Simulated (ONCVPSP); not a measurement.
**What one change does to a pseudopotential (Fr (Z = 87), ONCV)**

* Element: Fr
* Generator: ONCVPSP 4.0.1
* Type: optimised norm-conserving Vanderbilt (ONCV)
* Functional: PBEsol
* Relativity: scalar-relativistic
* Frozen core: [Xe] 4f14 5d10
* Valence charge: 9
* Reference configuration: 6s2 6p6 6d0.5 7s0.5
* Partial waves: 6s+7s: rc 2.75 bohr, ncon 4, nbas 7, qcut 5.8 1/bohr, 3 projectors, debl 1.3 Ha; 6p: rc 3.65 bohr, ncon 5, nbas 10, qcut 3 1/bohr, 2 projectors, debl 1.5 Ha; 6d: rc 4.00 bohr, ncon 4, nbas 7, qcut 2 1/bohr, 1 projector; f scattering state at 0.38 Ha: rc 3.55 bohr, ncon 4, nbas 9, qcut 2.7 1/bohr, 2 projectors, debl 0.5 Ha
* Local potential: polynomial inside 2.20 bohr (lpopt 5, dvloc0 2 Ha)
* Core correction: Teter function, fcfact 2.75, rcfact 1.75

Change: p: rc 5.22. In the p channel the program set the typed energies aside and used -0.462, 0.050 Ha.

Cutoffs: the cutoffs (Ha) at which the residual kinetic energy of the hardest occupied pseudo-wave falls to 1 and 0.1 mHa per electron; they do not see the model core or the augmentation charge, which bear on the density cutoff. Errors are all-electron minus pseudo energies relative to the spin-unpolarised reference configuration.

Q: How do hardness, ghosts and transferability respond?

A: The potential gets neither clearly harder nor softer (9.3 Ha and 11 Ha → 9.3 Ha and 11 Ha); the s channel sets the loose cutoff, while the largest relative change is in p, which becomes softer; of the 4 tests that both files solve, the error grows in 2 and shrinks in 0 by more than 15 % and 0.3 meV (median size 0.8 → 0.8 meV); neither file shows a bound ghost.

```tsv
quantity	base	changed
cutoff, loose	9.3 Ha	9.3 Ha
cutoff, tight	11 Ha	11 Ha
loose cutoff by channel	s 9.3 Ha, p 3.2 Ha, d 2.2 Ha	s 9.3 Ha, p 2.7 Ha, d 2.2 Ha
bound ghosts	none	none
GHOST(+) flags under 300 eV	s at 254.7 eV, s at 269.0 eV	s at 254.7 eV, s at 269.0 eV
error for 6s2 6p6 6d0 7s1, meV [ΔE -0.97 eV]	+0.7	+0.4
error for 6s2 6p6 6d0 7s0, meV [ΔE 3.00 eV]	-5.1	-9.6
error for 6s2 6p6 6d0 7s0.5, meV [ΔE 0.55 eV]	+0.6	+0.3
error for 6s2 6p6 6d1 7s0, meV [ΔE 0.95 eV]	-0.9	-1.3
s: phases at 2.80 bohr within 0.05 rad from the reference energy up to (Ha; the scan ends near 5)	4.7	4.7
d: phases at 4.05 bohr within 0.05 rad from the reference energy up to (Ha; the scan ends near 5)	0.8	0.8
f: phases at 3.59 bohr within 0.05 rad from the reference energy up to (Ha; the scan ends near 5)	2.4	2.4
rms error of d²Exc/dni dnj with the model core, mHa	1.21	1.28
```

Base: The cutoffs count occupied waves only; projector 1 of the f channel, the hardest unoccupied one, needs 27 Ha at the loose tolerance. Changed file: The cutoffs count occupied waves only; projector 1 of the f channel, the hardest unoccupied one, needs 27 Ha at the loose tolerance.

Of two timed runs behind this, the shorter took 7.9 s of wall time and the longer 8.9 s, on one thread (processor not recorded).
